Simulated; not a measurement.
Reactions of `Cc1ncc[nH]1`.

Calculated with an electronic-structure code (gas phase, PBE0-D4/def2-TZVP geometries, no zero-point term in ΔE). CCSD(T)/CBS adds triple-zeta CCSD(T) − MP2 to the extrapolated MP2 energy (def2 sets, frozen cores). This one scheme is used for every species, atoms too. DFT in def2-TZVPP. Open shells (•) are unrestricted, without spin–orbit coupling. Spin–orbit coupling would lower the free atoms: a little for C. Each species was taken in one conformer, which may not be the lowest.

| reaction | LDA (SPW92) (kJ/mol) | CCSD(T)/CBS(def2) (kJ/mol) |
| --- | --- | --- |
| `Cc1ncc[nH]1` + H₂ → `c1c[nH]cn1` + CH₄ | -40 | -48 |
| `Cc1ncc[nH]1` + `[OH][Al]([OH])[OH]` → `C[O][Al]([OH])[OH]` + `c1c[nH]cn1` | 85 | 84 |
| `Cc1ncc[nH]1` → 4 C• + 6 H• + 2 N• | 6128 | 5216 |
| `Cc1ncc[nH]1` + `CC` → `CCc1ncc[nH]1` + CH₄ | -6 | -9 |
| `Cc1ncc[nH]1` → `[CH2]` (triplet) + `c1c[nH]cn1` | 532 | 455 |
| `Cc1ncc[nH]1` + `COB(O)F` → `COB(F)OC` + `c1c[nH]cn1` | 78 | 75 |

Largest T1 diagnostic: 0.012, for `c1c[nH]cn1`.

Wall times of runs on species here: PBE0-D4/def2-TZVP vibrational analysis (11 runs), 0.15 s to 3.7 min each. They ran on 2 to 4 threads of various AMD EPYC, Arm Neoverse and Intel Xeon processors (where recorded), plus one NVIDIA H100 GPU for one of the runs. Some shared hosts and GPUs; development build.
